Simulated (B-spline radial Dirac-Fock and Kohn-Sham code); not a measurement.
The Gd-like isoelectronic sequence (64 electrons), Z = 81 to 93

Level of theory: ΔSCF Dirac-Fock with Breit, self-energy and vacuum polarisation, finite nucleus, configuration average; a radial atomic solver. Binding energies in eV, tabulated ground configurations ([Kr] 4d10 4f14 5s2 5p2 throughout). Correlation energy is missing from these numbers.

```
  ion    2p3/2      3s      4s   4p3/2  outermost level  NIST ionisation energy
Tl¹⁷⁺  13052.0  4099.0  1231.6   991.7       412.3 (5p)                439 ± 22
Pb¹⁸⁺  13461.6  4274.9  1306.1  1054.5       447.7 (5p)                478 ± 24
Bi¹⁹⁺  13878.4  4455.8  1383.0  1119.2       484.4 (5p)                520 ± 30
Po²⁰⁺  14302.5  4642.0  1462.5  1185.8       522.4 (5p)                560 ± 30
At²¹⁺  14733.8  4833.4  1544.4  1254.4       561.6 (5p)                600 ± 30
Rn²²⁺  15172.4  5029.9  1628.9  1324.9       602.1 (5p)                640 ± 30
Fr²³⁺        ?       ?       ?       ?                ?                       ?
Ra²⁴⁺  16071.5  5439.6  1805.6  1471.6       687.0 (5p)                740 ± 40
Ac²⁵⁺  16532.0  5652.9  1897.9  1547.8       731.3 (5p)                780 ± 40
Th²⁶⁺  16999.8  5871.6  1992.8  1625.9       777.0 (5p)                830 ± 40
Pa²⁷⁺  17474.8  6096.4  2090.5  1705.9       823.9 (5p)                880 ± 40
 U²⁸⁺  17957.2  6326.8  2190.7  1787.8       872.1 (5p)                930 ± 50
Np²⁹⁺  18446.9  6563.6  2293.9  1871.6       921.7 (5p)                980 ± 50
```

Question: Fill in the row of Fr²³⁺.

Answer: 2p3/2 15618.3, 3s 5232.0, 4s 1716.0, 4p3/2 1397.3, outermost 643.9 (5p), NIST 690 ± 30 eV.

NIST's values are for the lowest levels; a dash marks a value that is missing or belongs to another shell. Their kind here: theoretical. Where a p, d or f shell is open in either ion the computed value averages over both j values and all terms, while the table refers to the lowest levels; that difference holds spin-orbit splitting (largest in heavy or highly charged ions), term energies where several electrons share open shells, and correlation, and it can reach 10 % or more.
